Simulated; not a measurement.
Values are calculated unless marked as measured or tabulated.
All-electron atom: Lr60+ in [Kr] 4d7. Level of theory: Dirac Kohn-Sham, relativistic LDA (MacDonald-Vosko exchange, VWN5 correlation), spin-unpolarised, spherical densities, finite nucleus; open shells fill j = l - 1/2 first; Fermi nuclear charge, rms radius 5.95 fm (estimated from 0.836 A^(1/3) + 0.57 fm) (a radial shooting solver on a logarithmic mesh with Libxc functionals).

Normalised radial functions P(r) = r R(r) (large component), r in bohr:

```
   r/bohr * 3d3/2, o 4s1/2, + 4d3/2 (the largest magnitude, 3.01, reaches the edge; | marks zero, & curves that meet)
 0.001511                             &    o
 0.001717                             &    o
 0.001952                             &     o
   0.0022                             &     o
 0.002501                             &     o
 0.002842                             &     o
 0.003205                             &     o
 0.003642                             &     o
  0.00414                             &     o
 0.004668                             &     o
 0.005305                             &     o
 0.006029                             &     o
 0.006798                             &    o
 0.007726                             &    o
 0.008781                             +*  o
 0.009901                             |& o
  0.01125                             |&
  0.01279                             o&
  0.01442                           o |+*
  0.01639                         o   | &
  0.01863                        o    | +*
    0.021                      o      |  +*
  0.02387                     o       |  + *
  0.02713                    o        |   + *
  0.03083                    o        |    +  *
  0.03477                    o        |     +   *
  0.03951                      o      |       +   *
  0.04491                        o    |        +     *
  0.05063                           o |          +      *
  0.05755                             | o         +       *
  0.06541                             |     o      +         *
  0.07375                             |         o  +           *
  0.08382                             |           +o            *
  0.09526                             |          + o             *
   0.1074                             |       +   o              *
   0.1221                             |   +   o                *
   0.1387                            +| o                   *
   0.1564                       +o    |                  *
   0.1778                 &           |              *
   0.2021           o +               |          *
   0.2278        o +                  |       *
    0.259        o+                   |    *
   0.2943          &                  |  *
   0.3318             +o              |*
   0.3771                 + o         |*
   0.4286                     + o     *
   0.4872                        + o  *
   0.5493                          + o*
   0.6243                            &*
   0.7096                             &
      0.8                             &
   0.9093                             &
    1.033                             &
    1.165                             &
    1.324                             &
```

3d3/2: eigenvalue -8404.7 eV, 0 radial nodes, <r> = 0.115 bohr, 90 % of the charge inside 0.178 bohr. 4s1/2: eigenvalue -5059.4 eV, 3 radial nodes at r = 0.0125, 0.0536, 0.144 bohr, <r> = 0.250 bohr, 90 % of the charge inside 0.355 bohr. 4d3/2: eigenvalue -4054.6 eV, 1 radial node at r = 0.135 bohr, <r> = 0.262 bohr, 90 % of the charge inside 0.382 bohr.

Time and hardware: the run behind this needed 0.1 s on one thread (processor not recorded).
